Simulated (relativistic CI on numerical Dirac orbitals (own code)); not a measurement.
Calculated levels, U LXXXIX

Method of calculation: Dirac-Coulomb-Breit CI, orbitals from a KLI potential per configuration, a model potential for QED, unscaled Slater integrals (own radial code, finite nucleus).

Configurations in the expansion (outside the closed core 1s2): 2s2, 2s.2p, 2p2, 2p.3s, 2p.3p, 2s.3s, 2s.3p, 2s.3d, 2s.4s, 2s.4p, 2s.4d, 2s.4f, 2s.5s, 2s.5p, 3s2, 2s.5d, 2s.5f, 2s.5g, 3s.3p, 3p2. Levels of other configurations are missing.

| No. | Configuration | Term | J | E (eV) | % | Next component (%) |
| --- | --- | --- | --- | --- | --- | --- |
| 1 | 2s2 | 1S | 0 | 0.0 | 99 | 1 2p2 3P |
| 2 | 2s.2p | 3P° | 0 | 261.5 | 100 |  |
| 3 | 2s.2p | 3P° | 1 | 301.8 | 68 | 32 1P° |
| 4 | 2p2 | 3P | 0 | 715.3 | 67 | 32 1S |
| 5 | 2s.2p | 3P° | 2 | 4387.0 | 100 |  |
| 6 | 2s.2p | 1P° | 1 | 4509.7 | 68 | 32 3P° |
| 7 | 2p2 | 3P | 1 | 4778.8 | 100 |  |
| 8 | 2p2 | 1D | 2 | 4795.2 | 66 | 34 3P |
| 9 | 2p2 | 3P | 2 | 8926.6 | 66 | 34 1D |
| 10 | 2p2 | 1S | 0 | 9018.9 | 67 | 33 3P |
| 11 | 2s.3s | 3S | 1 | 18555.3 | 100 |  |
| 12 | 2s.3s | 1S | 0 | 18606.8 | 99 |  |
| 13 | 2s.3p | 3P° | 1 | 18670.4 | 66 | 33 1P° |
| 14 | 2s.3p | 3P° | 0 | 18673.0 | 100 |  |
| 15 | 2p.3s | 3P° | 0 | 18870.1 | 100 |  |
| 16 | 2p.3s | 3P° | 1 | 18873.3 | 66 | 33 1P° |
| 17 | 2p.3p | 3D | 1 | 18937.1 | 74 | 22 1P |
| 18 | 2p.3p | 3P | 0 | 19019.9 | 67 | 33 1S |
| 19 | 2s.3p | 3P° | 2 | 19896.2 | 100 |  |
| 20 | 2s.3p | 1P° | 1 | 19905.8 | 67 | 33 3P° |
| 21 | 2s.3d | 3D | 1 | 19937.5 | 100 |  |
| 22 | 2s.3d | 3D | 2 | 19942.5 | 64 | 36 1D |
| 23 | 2p.3p | 3D | 2 | 20192.5 | 48 | 31 1D |
| 24 | 2p.3p | 3P | 1 | 20196.5 | 49 | 30 3S |
| 25 | 2s.3d | 3D | 3 | 20239.5 | 100 |  |
| 26 | 2s.3d | 1D | 2 | 20264.5 | 61 | 35 3D |
| 27 | 2p.3s | 3P° | 2 | 23039.8 | 100 |  |
| 28 | 2p.3s | 1P° | 1 | 23053.0 | 67 | 33 3P° |
| 29 | 2p.3p | 3P | 1 | 23140.1 | 51 | 29 3S |
| 30 | 2p.3p | 3D | 2 | 23140.1 | 49 | 33 1D |
| 31 | 2p.3p | 3D | 3 | 24344.3 | 100 |  |
| 32 | 2p.3p | 1P | 1 | 24345.9 | 55 | 38 3S |
| 33 | 2p.3p | 3P | 2 | 24387.9 | 66 | 34 1D |
| 34 | 2p.3p | 1S | 0 | 24425.9 | 67 | 33 3P |
| 35 | 2s.4s | 3S | 1 | 24832.2 | 100 |  |
| 36 | 2s.4s | 1S | 0 | 24851.6 | 100 |  |
| 37 | 2s.4p | 3P° | 1 | 24876.8 | 67 | 33 1P° |
| 38 | 2s.4p | 3P° | 0 | 24877.3 | 100 |  |
| 39 | 2s.4p | 3P° | 2 | 25386.3 | 100 |  |
| 40 | 2s.4p | 1P° | 1 | 25389.5 | 67 | 33 3P° |
| 41 | 2s.4d | 3D | 1 | 25402.6 | 100 |  |
| 42 | 2s.4d | 3D | 2 | 25404.6 | 64 | 36 1D |
| 43 | 2s.4d | 3D | 3 | 25531.6 | 100 |  |
| 44 | 2s.4d | 1D | 2 | 25539.3 | 64 | 36 3D |
| 45 | 2s.4f | 3F° | 3 | 25541.6 | 58 | 42 1F° |
| 46 | 2s.4f | 3F° | 2 | 25542.5 | 100 |  |
| 47 | 2s.4f | 3F° | 4 | 25602.6 | 100 |  |
| 48 | 2s.4f | 1F° | 3 | 25604.6 | 58 | 42 3F° |
| 49 | 2s.5s | 3S | 1 | 27646.1 | 100 |  |
| 50 | 2s.5s | 1S | 0 | 27654.6 | 100 |  |
| 51 | 2s.5p | 3P° | 1 | 27668.0 | 67 | 33 1P° |
| 52 | 2s.5p | 3P° | 0 | 27668.3 | 100 |  |
| 53 | 2s.5p | 3P° | 2 | 27925.5 | 100 |  |
| 54 | 2s.5p | 1P° | 1 | 27927.0 | 67 | 33 3P° |
| 55 | 2s.5d | 3D | 1 | 27933.7 | 100 |  |
| 56 | 2s.5d | 3D | 2 | 27934.6 | 63 | 37 1D |
| 57 | 2s.5d | 3D | 3 | 27999.9 | 100 |  |
| 58 | 2s.5d | 1D | 2 | 28003.5 | 63 | 37 3D |
| 59 | 2s.5f | 3F° | 3 | 28004.8 | 59 | 41 1F° |
| 60 | 2s.5f | 3F° | 2 | 28005.1 | 100 |  |
| 61 | 2s.5f | 3F° | 4 | 28036.1 | 100 |  |
| 62 | 2s.5g | 3G | 4 | 28036.9 | 56 | 44 1G |
| 63 | 2s.5f | 1F° | 3 | 28037.2 | 59 | 41 3F° |
| 64 | 2s.5g | 3G | 3 | 28037.3 | 100 |  |
| 65 | 2s.5g | 3G | 5 | 28055.5 | 100 |  |
| 66 | 2s.5g | 1G | 4 | 28055.9 | 56 | 44 3G |

Energies count from the lowest computed level; ° marks odd parity.

The mean weight of the leading LS term, summed over parents, in these 66 levels is 80 %, and that of the leading jj configuration (from the same eigenvectors) 100 %, so the LS labels are nominal.

At this charge energies of transitions that change n are usually good to better than 1 %, and those within a shell (Δn = 0) to a few per cent.

LS names give the leading component of a level, which can be under half, so a name can repeat, a term be missing and a line seem to break the LS rules.

Time and hardware: the calculation behind this took 1.4 s of wall time on one thread (processor not recorded).
